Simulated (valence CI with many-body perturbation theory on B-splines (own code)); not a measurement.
# From CI to CI+MBPT in Rf LXXXIX

Calculated by valence CI with perturbative core correlation (CI+MBPT): six valence electrons over a frozen Dirac-Fock core [Ne], a basis of 9 s, 9 p, 8 d, 6 f, 3 g, 1 h functions for each j, with the one-electron correlation potential Σ1 (screened to all orders), the two-electron term Σ2, the three-electron term Σ3, Breit, model QED; selected single and double excitations, second order for the rest, scaled by the run's own slope (own B-spline code, finite nucleus).

No measured spectrum was set against this ion. As an estimate, large intervals hold to a few tenths of a per cent, small ones and those within an open d or f shell to about a per cent. Among the levels kept, up to 1400 cm⁻¹ of a level comes from second order outside the variational space, and about a tenth of that is noise between levels of different J, which matters for small intervals.

Each rung adds one term. CI alone is the Dirac-Coulomb CI over the frozen core; QED comes last and gives the full result, which names the levels. Energies are above (3s^2 3p1/2^2 3p3/2^2) J=2 on the same rung, in Ry.

Levels are named by their leading jj configuration (3d3/2^4 stands for four electrons in 3d with j = 3/2), which in mixed levels can hold well under half, so a name can repeat and another be missing.

```
                         Level  CI alone      Σ1      Σ2      Σ3   Breit     QED    Full
    (3s^2 3p1/2^2 3p3/2^2) J=0      2.16   0.000  -0.003  -0.004  +0.132  -0.001    2.28
(3s^2 3p1/2^2 3p3/2 3d3/2) J=2     27.43  -0.028  -0.035  -0.032   0.000  -0.326   27.01
(3s^2 3p1/2^2 3p3/2 3d3/2) J=3     28.55  -0.028  -0.035  -0.035  -0.114  -0.326   28.01
(3s^2 3p1/2^2 3p3/2 3d3/2) J=1     28.46  -0.028  -0.040  -0.034  +0.033  -0.326   28.07
(3s^2 3p1/2^2 3p3/2 3d3/2) J=0     28.36  -0.028  -0.031  -0.031  +0.171  -0.326   28.11
    (3s^2 3p1/2^2 3d3/2^2) J=2     56.05  -0.055  -0.069  -0.068  +0.010  -0.651   55.21
(3s^2 3p1/2^2 3p3/2 3d5/2) J=4     56.61  -0.001  -0.027  -0.037  -0.661  -0.262   55.62
(3s^2 3p1/2^2 3p3/2 3d5/2) J=2     57.62  -0.001  -0.043  -0.043  -0.562  -0.263   56.70
    (3s^2 3p1/2^2 3d3/2^2) J=0     58.81  -0.055  -0.065  -0.074  +0.253  -0.651   58.22
(3s^2 3p1/2^2 3p3/2 3d5/2) J=3     59.61  -0.001  -0.060  -0.058  -0.617  -0.263   58.61
(3s^2 3p1/2^2 3p3/2 3d5/2) J=1     60.82  -0.001  -0.052  -0.061  -0.440  -0.263   60.00
(3s^2 3p1/2^2 3d3/2 3d5/2) J=3     85.89  -0.028  -0.080  -0.079  -0.593  -0.589   84.52
(3s^2 3p1/2^2 3d3/2 3d5/2) J=2     87.08  -0.028  -0.081  -0.081  -0.553  -0.589   85.75
(3s^2 3p1/2^2 3d3/2 3d5/2) J=4     87.70  -0.028  -0.077  -0.085  -0.791  -0.589   86.13
(3s^2 3p1/2^2 3d3/2 3d5/2) J=1     87.60  -0.028  -0.083  -0.082  -0.344  -0.589   86.47
    (3s^2 3p1/2^2 3d5/2^2) J=4    116.70  -0.001  -0.090  -0.092  -1.238  -0.526  114.75
    (3s^2 3p1/2^2 3d5/2^2) J=2    117.68  -0.001  -0.090  -0.093  -1.047  -0.526  115.92
    (3s^2 3p1/2^2 3d5/2^2) J=0    120.34  -0.001  -0.078  -0.096  -0.785  -0.525  118.86
      (3s^2 3p1/2 3p3/2^3) J=1    144.71  +0.041  +0.043  -0.007  -1.518  +0.009  143.28
```

The middle columns are the shifts that each term adds.

Q: How does the ionisation energy move along the ladder, and which term matters most?

A: CI alone 13412, + Σ1 13413, + Σ2 13413, + Σ3 13412, + Breit 13397, + QED 13393 eV. The largest step is Breit, -15 eV. NIST lists 13400 ± 300 eV (theoretical).

Timing: the calculation behind this took 7.5 min of wall time on one thread of Intel Xeon at 2.3 GHz. The host was shared with other jobs.
